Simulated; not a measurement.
Consider the formal exchange of groups at the Si–S bond: `O[Si](F)([SiH3])S` + `COCC=N` → `N=C[Si](O)(F)[SiH3]` + `COCS`.

Isolated molecules relaxed with PBE0-D4/def2-TZVP; ΔE leaves out vibrations. CCSD(T)/CBS adds triple-zeta CCSD(T) − MP2 to the extrapolated MP2 energy (def2 sets, frozen cores). This one scheme is used for every species. Functionals use def2-TZVPP. One conformer a species, not always the lowest.

`O[Si](F)([SiH3])S`:

Cartesian coordinates in Å:
```
O 1.960 -0.231 -0.395
Si 0.389 0.177 -0.551
F 0.232 1.668 -1.113
Si -0.606 0.055 1.554
S -0.479 -1.118 -2.011
H 2.484 -0.350 -1.190
H -2.044 0.407 1.414
H -0.491 -1.336 2.063
H 0.039 0.994 2.508
H -1.484 -0.268 -2.279
```

`COCC=N`:

Z-matrix (Å, degrees):
```
C
O 1 1.406
H 1 1.099 2 111.2
H 1 1.090 2 107.2 3 -119.1
H 1 1.097 2 112.1 3 121.4
C 2 1.400 1 112.7 3 -60.3
C 6 1.506 2 112.8 1 -69.9
H 6 1.096 2 106.2 1 171.3
H 6 1.102 2 111.5 1 54.1
N 7 1.262 6 127.4 2 140.4
H 7 1.095 6 114.6 2 -40.8
H 10 1.023 7 110.6 6 -1.9
```

`N=C[Si](O)(F)[SiH3]`:

Z-matrix (Å, degrees):
```
Si
C 1 1.895
F 1 1.602 2 106.7
O 1 1.628 2 104.0 3 -118.0
Si 1 2.340 2 115.9 3 119.4
N 2 1.271 1 114.2 3 120.0
H 2 1.098 1 123.6 3 -59.4
H 4 0.969 1 110.6 2 4.8
H 5 1.486 1 110.2 2 177.9
H 5 1.488 1 110.0 2 -61.8
H 5 1.487 1 109.3 2 57.5
H 6 1.021 2 113.0 1 -179.0
```

`COCS`:

Z-matrix (Å, degrees):
```
C
O 1 1.407
H 1 1.098 2 111.0
H 1 1.095 2 111.3 3 -121.4
H 1 1.089 2 107.1 3 119.0
C 2 1.386 1 114.0 3 59.7
S 6 1.823 2 115.7 1 69.3
H 6 1.089 2 107.0 1 -169.1
H 6 1.098 2 111.8 1 -49.7
H 7 1.342 6 96.0 2 68.6
```

```csv
level,ΔE (kJ/mol)
PBE0-D4,88.7
CCSD(T)/def2-TZVPP,86.5
MP2/def2-QZVPP,90.1
SCS-MP2/def2-QZVPP,88.2
```

Q: What does CCSD(T)/CBS give? (Estimate.)

A: Computed: +87.2 kJ/mol. The listed levels differ from it by 1.5, -0.7, 2.9, 1.0 kJ/mol.

Largest T1 diagnostic among the species: 0.013.

From PBE to PBE0 (25 % exact exchange), in def2-TZVPP and without D4, ΔE moves by +5.6 kJ/mol. In def2-TZVPP, CCSD(T) changes the Hartree–Fock value by −10.1 kJ/mol (the triples alone add −2.1 kJ/mol) and MP2 changes it by −6.8 kJ/mol.

CCSD(T)/CBS has its own doubt, a few kJ/mol and more with outer-core shells, so smaller differences from it don't rank the levels.

Wall-clock times of runs on species here (10 to 12 atoms): PBE0-D4/def2-TZVPP single point (4 runs), 2.4 to 3.4 s each on 2 to 4 threads, plus one NVIDIA H100 GPU for one of the runs; MP2/def2-QZVPP single point (3 runs), 5.5 to 24 s each on 2 to 4 threads, plus one NVIDIA H100 GPU for one of the runs; PBE0-D4/def2-TZVP relaxation (4 runs), 21 to 32 s each on 2 to 4 threads, plus one NVIDIA H100 GPU for one of the runs; CCSD(T)/def2-TZVPP single point (4 runs), 7 s to 2.8 min each on 2 to 4 threads, plus one NVIDIA H100 GPU for 2 of the runs. They ran on various AMD EPYC and Arm Neoverse processors. The hosts and some GPUs were shared, so the times are rough. The program was a development build.
